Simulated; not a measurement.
Neutral actinium, configuration [Rn] 6d1 7s1 7p1 (not the ground configuration). Calculated with a radial shooting solver on a logarithmic mesh with Libxc functionals: scalar-relativistic Kohn-Sham, r2SCAN, spin-unpolarised, spherical densities, finite nucleus; meta-GGA in the generalised Kohn-Sham scheme; Fermi nuclear charge, rms radius 5.6697 fm.

Unscreened Slater integrals over Kohn-Sham orbitals (eV).

F0(7p,7p): 4.0952
F2(7p,7p): 2.2487
F0(7p,6d): 4.8570
F2(7p,6d): 1.8899
G1(7p,6d): 1.4039
G3(7p,6d): 0.98145
F0(7p,7s): 4.6171
G1(7p,7s): 2.6292
F0(7p,6p): 5.1774
F2(7p,6p): 1.0835
G0(7p,6p): 0.17326
G2(7p,6p): 0.23627
F0(6d,6d): 7.1912
F2(6d,6d): 3.6426
F4(6d,6d): 2.3718
F0(6d,7s): 6.1238
G2(6d,7s): 2.3843
F0(6d,6p): 8.7811
F2(6d,6p): 3.8258
G1(6d,6p): 3.9149
G3(6d,6p): 2.4422
F0(7s,7s): 5.5554
F0(7s,6p): 6.8697
G1(7s,6p): 0.60427
F0(6p,6p): 12.451
F2(6p,6p): 6.8065

Derived for the open shells (J is the average intra-shell exchange parameter used in DFT+U). 6d: Racah B = F2/49 - 5 F4/441 = 0.04745 eV, C = 35 F4/441 = 0.1882 eV, C/B = 3.97, F4/F2 = 0.651, J = (F2 + F4)/14 = 0.4296 eV. 7p: J = F2/5 = 0.4497 eV.

Timing: the run behind this took 0.21 s of wall time on one thread (processor not recorded).
